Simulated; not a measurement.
The hassium ion Hs+, configuration [Rn] 5f14 6d(up 4, down 1) 7s2 (spins set by hand, not the high-spin state).

Calculated with a radial shooting solver on a logarithmic mesh with Libxc functionals: non-relativistic Kohn-Sham, r2SCAN, spin-polarised, spherical densities, point nucleus; meta-GGA in the generalised Kohn-Sham scheme; relativity is left out, which matters for an element this heavy.

Energy parts (eV):
| part | energy |
|---|---|
| total | -1022039.58 |
| kinetic | 1021866.49 |
| electron-nucleus | -2422714.97 |
| Hartree | 394229.42 |
| exchange-correlation | -15420.53 |

Orbitals (lengths in bohr, moments of r in powers of bohr; r(90%) holds 90 % of the orbital's charge):
| orbital | occ. | eigenvalue (eV) | <r^4> | r(90%) | <r> | <r^2> |
|---|---|---|---|---|---|---|
| 1s down | 1 | -140280.3 | 1.718e-07 | 0.0248 | 0.01399 | 0.0002613 |
| 1s up | 1 | -140280.3 | 1.718e-07 | 0.0248 | 0.01399 | 0.0002613 |
| 2s up | 1 | -25184.78 | 0.00002619 | 0.0890 | 0.05819 | 0.003964 |
| 2s down | 1 | -25184.60 | 0.00002619 | 0.0890 | 0.05819 | 0.003964 |
| 2p up | 3 | -24488.85 | 0.00001609 | 0.0789 | 0.04899 | 0.002899 |
| 2p down | 3 | -24488.72 | 0.00001609 | 0.0789 | 0.04899 | 0.002899 |
| 3s up | 1 | -6716.911 | 0.0008011 | 0.208 | 0.1431 | 0.02330 |
| 3s down | 1 | -6716.875 | 0.0008011 | 0.208 | 0.1431 | 0.02330 |
| 3p up | 3 | -6365.051 | 0.0006842 | 0.201 | 0.1352 | 0.02110 |
| 3p down | 3 | -6365.017 | 0.0006842 | 0.201 | 0.1352 | 0.02110 |
| 3d up | 5 | -5708.009 | 0.0004227 | 0.179 | 0.1164 | 0.01574 |
| 3d down | 5 | -5707.917 | 0.0004227 | 0.179 | 0.1164 | 0.01574 |
| 4s up | 1 | -1863.913 | 0.01371 | 0.420 | 0.2965 | 0.09877 |
| 4s down | 1 | -1863.871 | 0.01371 | 0.420 | 0.2965 | 0.09876 |
| 4p up | 3 | -1691.683 | 0.01365 | 0.421 | 0.2938 | 0.09763 |
| 4p down | 3 | -1691.623 | 0.01365 | 0.421 | 0.2938 | 0.09762 |
| 4d up | 5 | -1368.682 | 0.01310 | 0.418 | 0.2855 | 0.09338 |
| 4d down | 5 | -1368.579 | 0.01310 | 0.418 | 0.2855 | 0.09338 |
| 4f up | 7 | -915.7137 | 0.01089 | 0.401 | 0.2646 | 0.08061 |
| 4f down | 7 | -915.6063 | 0.01089 | 0.401 | 0.2646 | 0.08060 |
| 5s up | 1 | -447.7104 | 0.2044 | 0.823 | 0.5870 | 0.3843 |
| 5s down | 1 | -447.5061 | 0.2045 | 0.823 | 0.5872 | 0.3844 |
| 5p up | 3 | -373.5287 | 0.2330 | 0.852 | 0.6029 | 0.4070 |
| 5p down | 3 | -373.3325 | 0.2330 | 0.852 | 0.6030 | 0.4072 |
| 5d up | 5 | -239.6492 | 0.3202 | 0.925 | 0.6424 | 0.4668 |
| 5d down | 5 | -239.4450 | 0.3194 | 0.924 | 0.6423 | 0.4666 |
| 6s up | 1 | -76.7471 | 4.643 | 1.80 | 1.274 | 1.807 |
| 6s down | 1 | -74.9387 | 4.493 | 1.78 | 1.264 | 1.778 |
| 5f up | 7 | -72.2547 | 0.7928 | 1.16 | 0.7630 | 0.6796 |
| 5f down | 7 | -71.8872 | 0.7729 | 1.15 | 0.7603 | 0.6738 |
| 6p up | 3 | -53.7957 | 6.933 | 1.99 | 1.394 | 2.175 |
| 6p down | 3 | -51.6881 | 6.742 | 1.98 | 1.382 | 2.141 |
| 6d up | 4 | -18.9640 | 24.97 | 2.75 | 1.838 | 3.881 |
| 6d down | 1 | -16.5644 | 28.55 | 2.83 | 1.867 | 4.045 |
| 7s up | 1 | -11.9680 | 187.2 | 4.56 | 3.180 | 11.31 |
| 7s down | 1 | -11.2749 | 226.1 | 4.79 | 3.335 | 12.42 |

The highest occupied level is 7s down at -11.275 eV. Summed over all electrons, <r^2> = 80.38 bohr^2, which gives a Langevin (diamagnetic) susceptibility term of -63.7 x 10^-6 cm^3/mol. The spin density at the nucleus is 0.700 e/bohr^3 (1s 0.021, 2s -0.213, 3s -0.261, 4s 0.172, 5s 0.866, 6s -4.531, 7s 4.646). The electron density at the nucleus is 9.14e+05 e/bohr^3. Spin moment in Bohr magnetons: 3. Virial ratio -V/T = 2.00017.

Time and hardware: the calculation behind this took 0.29 s on one thread (processor not recorded).
